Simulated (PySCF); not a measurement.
## Telling isomers of C₉H₁₀FN apart by NMR

[PySCF 2.14.0 with density-fitted response routines: NMR shieldings at PBE0/pcSseg-1/GIAO; geometry: GFN2-xTB; in vacuum; a single conformation; relativity neglected; fast rotation and ring inversion assumed for equivalent nuclei]

Shifts are taken against calculated references (same method and geometry level): 1H (σref 31.72), 13C (σref 186.93) against TMS. Splittings of carbon signals by F and P are missing where no couplings were computed. Where no couplings were computed, multiplicities follow the n + 1 count of equivalent neighbours, and m marks all less simple cases (inequivalent or close neighbours, rings, F or P nearby). Shifts are as computed. Against solution values, carbons near 30 ppm lie about +3 ppm off and those near 130 ppm about +5 ppm. Of 1211 compounds with measured shifts, 218 miss one by over three times the rms of a fit or turn the order of signals round; such compounds aren't used in these exercises.

(1) Tabulate the signals of `N#CC1=C[C@H]2CC[C@]1(F)CC2`, `C=C[C@H]1C[C@@H]2[C@H](C1)[C@]2(F)C#N` and their relative energies.

(2) What is the quickest way to tell N#CC1=C[C@H]2CC[C@]1(F)CC2 from C=C[C@H]1C[C@@H]2[C@H](C1)[C@]2(F)C#N?

Results:

(1) 
| SMILES | carbon types | δC | δH | E rel. (kcal/mol) |
| --- | --- | --- | --- | --- |
| N#CC1=C[C@H]2CC[C@]1(F)CC2 | 3×C 2×CH 4×CH2 | 158.3, 128.7, 118.6, 97.7, 34.8, 34.1, 28.0 | 7.24 (m, 1H), 2.59 (m, 1H), 1.86 (m, 2H), 1.69 (m, 2H), 1.69 (m, 2H), 1.44 (m, 2H) | 0.0 |
| C=C[C@H]1C[C@@H]2[C@H](C1)[C@]2(F)C#N | 2×C 4×CH 3×CH2 | 150.8, 121.2, 119.8, 78.6, 55.0, 39.0, 38.5 | 6.08 (m, 1H), 5.24 (m, 1H), 5.17 (m, 1H), 2.91 (m, 1H), 2.47 (m, 2H), 2.22 (m, 2H), 1.72 (m, 2H) | 35.6 |

Energies are electronic energies at PBE0/pcSseg-1 on these geometries, without zero-point or thermal terms, each for the one conformer computed, which needn't be the lowest.

(2) Both give the same number of carbon signals, but DEPT or the intensities differ. The first has an allylic fully substituted sp3 carbon bonded to F (C) at 97.7 ppm, the second a terminal =CH2 carbon at 121.2 ppm. Their most deshielded carbons lie at 158.3 and 150.8 ppm. In the proton spectra the most deshielded non-exchanging signals are 7.24 (m, 1H) and 6.08 (m, 1H).

Time and hardware: of two timed runs behind this (PBE0/pcSseg-1 NMR shielding; inputs of 21 atoms), the shorter took 69 s of wall time and the longer 76 s, on one thread of Arm Neoverse V1 or Intel Xeon Platinum 8375C. The hosts were shared with other jobs.
